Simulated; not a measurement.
`COC(=O)C(C)C(=O)OC` and `CCC(=O)OC` differ in one atom or group.

PBE0-D4/def2-TZVP geometries, multiplicity 1. Each molecule was computed in one conformer, which needn't be the lowest.

| property | `COC(=O)C(C)C(=O)OC` |
| --- | --- |
| LUMO energy (PBE/def2-TZVPP) / eV | -1.15 |
| HOMO–LUMO gap (PBE/def2-TZVPP) / eV | 5.06 |
| HOMO energy (PBE/def2-TZVPP) / eV | -6.20 |
| HOMO–LUMO gap (PBE0/def2-TZVPP) / eV | 7.83 |
| HOMO–LUMO gap (B3LYP/def2-TZVPP) / eV | 7.31 |
| LUMO energy (B3LYP/def2-TZVPP) / eV | -0.31 |

Q: Give the same properties after the change, and the shifts. (Estimate.)

A: Computed: 
```tsv
property	`CCC(=O)OC`	shift
LUMO energy (PBE/def2-TZVPP) / eV	-0.71	0.44
HOMO–LUMO gap (PBE/def2-TZVPP) / eV	5.56	0.50
HOMO energy (PBE/def2-TZVPP) / eV	-6.27	-0.07
HOMO–LUMO gap (PBE0/def2-TZVPP) / eV	8.39	0.56
HOMO–LUMO gap (B3LYP/def2-TZVPP) / eV	7.83	0.52
LUMO energy (B3LYP/def2-TZVPP) / eV	0.14	0.45
```

With PBE0 the HOMO falls by 0.09 eV and the LUMO rises by 0.48 eV, so the gap widens by about 0.57 eV. PBE moves the HOMO by -0.07 eV and ωB97M-V by -0.11 eV.

B3LYP here is the variant with VWN-RPA as its local correlation; programs differ in this.

Positive LUMOs are unbound, so they and the gaps depend on the basis.

Wall times of runs on species here (14 to 20 atoms): PBE0-D4/def2-TZVPP single point (2 runs), 4.2 to 6.5 s each on 2 to 4 threads, plus one NVIDIA H100 GPU for one of the runs; PBE0-D4/def2-TZVP vibrational analysis, 2.1 min on one NVIDIA H100 GPU, with 2 threads. The processor was AMD EPYC 7R13 (where recorded). Some hosts and some GPUs were shared, so the times are rough. The program was a development build.
